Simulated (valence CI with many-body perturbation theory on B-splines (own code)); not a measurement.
Fr⁴⁸⁺: magnetic and hyperfine properties of the levels

Computed by configuration interaction combined with many-body perturbation theory (CI+MBPT): three valence electrons over a frozen Dirac-Fock core [Kr], radial functions for each j: 9 s, 9 p, 10 d, 8 f, 5 g, 3 h, 1 i, with the one-electron correlation potential Σ1, the two-electron term Σ2, the three-electron term Σ3, Breit, model QED; selected CI, second order for the rest (own B-spline code, finite nucleus).

No measured spectrum was set against this ion. As an estimate, large intervals hold to a few tenths of a per cent, small ones and those within an open d or f shell to about a per cent. Only levels of the ground parity were solved; by the run's estimate the other parity begins above the list, which can be wrong where configurations are misplaced.

A/g_I is the dipole constant over the nuclear g factor μ/I (μ in nuclear magnetons, uniformly magnetised nucleus), B/Q the quadrupole constant per barn. Both hold the static response of the core; the bare values leave it out. Large factors of s and p1/2 electrons are usually good to 5 to 10 %; those of open d and f shells near neutrality can be off by tens of per cent, and small factors of p3/2, d and f electrons come from cancelling terms and can be off by a factor of two or in sign, in half-filled shells by more. B is blank for J = 1/2, where it vanishes, and for nearly pure S terms. Energies count from the lowest level.

Levels are named by their leading jj configuration (3d3/2^4 stands for four electrons in 3d with j = 3/2), which in mixed levels can hold well under half, so a name can repeat and another be missing. Letters in brackets count levels of one name in rising energy.

```
                    Level  E (cm⁻¹)      g  A/g_I (MHz)  A/g_I bare  B/Q (MHz/b)  B/Q bare
          (4d3/2^3) J=3/2         0  0.738        54600       53100       -37000    -35900
(4d3/2^2 4d5/2) J=5/2 [a]    320020  1.058        30300       30200       -19700    -19200
    (4d3/2^2 4d5/2) J=3/2    342240  1.167        23900       24300        -5930     -5720
    (4d3/2^2 4d5/2) J=9/2    362140  1.032        34500       34300        40900     39400
    (4d3/2^2 4d5/2) J=7/2    362210  1.036        33500       33200        15800     15200
    (4d3/2^2 4d5/2) J=1/2    364130  1.800       -26900      -23800                       
(4d3/2^2 4d5/2) J=5/2 [b]    455670  1.224        19900       20500        63000     60900
(4d3/2 4d5/2^2) J=7/2 [a]    675220  1.131        23700       23900        -6180     -6040
    (4d3/2 4d5/2^2) J=9/2    695850  1.133        25500       25600         9920      9420
(4d3/2 4d5/2^2) J=3/2 [a]    712220  1.107        29000       29100       -35200    -34000
    (4d3/2 4d5/2^2) J=1/2    724330  1.524       -13000      -11100                       
(4d3/2 4d5/2^2) J=5/2 [a]    726960  1.316         6690        7670        41000     39600
   (4d3/2 4d5/2^2) J=11/2    733650  1.084        29000       29000        74800     72300
(4d3/2 4d5/2^2) J=5/2 [b]    765050  1.084        31200       31200       -14800    -14300
(4d3/2 4d5/2^2) J=7/2 [b]    766270  1.083        30200       30100        15100     14700
(4d3/2 4d5/2^2) J=3/2 [b]    845000  0.867        49700       48700        49200     47600
          (4d5/2^3) J=9/2   1050400  1.170        20300       20600         4090      3960
          (4d5/2^3) J=3/2   1100900  1.156        20900       21200         1940      1850
          (4d5/2^3) J=5/2   1141300  1.172        20300       20600         3780      3660
```

The run behind this took 65 s of wall time on one thread of Arm Neoverse V1. The host was shared, so the time is rough.
